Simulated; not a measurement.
Sn V, 46 electrons, occupied as [Kr] 4d9.5 5s0.5 (fractional occupations, a model configuration).

Calculated with a radial shooting solver on a logarithmic mesh with Libxc functionals: Dirac Kohn-Sham, exchange-only PBE, spin-unpolarised, spherical densities, finite nucleus; open shells are shared between the two j in proportion to 2j + 1; Fermi nuclear charge, rms radius 4.6519 fm.

Energy parts (hartree):
total: -6172.49756
kinetic: 6501.69793
electron-nucleus: -14910.58470
Hartree: 2397.73388
exchange: -161.34467

Orbitals (lengths in bohr, moments of r in powers of bohr):
| orbital | occ. | eigenvalue (hartree) | <r> | small-component weight |
|---|---|---|---|---|
| 1s1/2 | 2 | -1067.209 | 0.02905 | 3.37e-02 |
| 2s1/2 | 2 | -162.4755 | 0.1251 | 7.14e-03 |
| 2p1/2 | 2 | -151.8851 | 0.1058 | 7.16e-03 |
| 2p3/2 | 4 | -143.4077 | 0.1112 | 6.84e-03 |
| 3s1/2 | 2 | -32.67963 | 0.3391 | 2.06e-03 |
| 3p1/2 | 2 | -28.37719 | 0.3299 | 2.01e-03 |
| 3p3/2 | 4 | -26.82902 | 0.3411 | 1.92e-03 |
| 3d3/2 | 4 | -19.22342 | 0.3125 | 1.80e-03 |
| 3d5/2 | 6 | -18.90375 | 0.3160 | 1.78e-03 |
| 4s1/2 | 2 | -6.53939 | 0.8159 | 5.60e-04 |
| 4p1/2 | 2 | -5.10363 | 0.8608 | 5.01e-04 |
| 4p3/2 | 4 | -4.82177 | 0.8896 | 4.74e-04 |
| 4d3/2 | 3.8 | -2.55812 | 1.054 | 3.38e-04 |
| 4d5/2 | 5.7 | -2.51765 | 1.066 | 3.31e-04 |
| 5s1/2 | 0.5 | -1.72269 | 2.035 | 1.09e-04 |

The highest occupied level is 5s1/2 at -46.877 eV. Summed over all electrons, <r^2> = 24.05 bohr^2, which gives a Langevin (diamagnetic) susceptibility term of -19 x 10^-6 cm^3/mol.

The calculation behind this needed 0.1 s of wall time on one thread (processor not recorded).
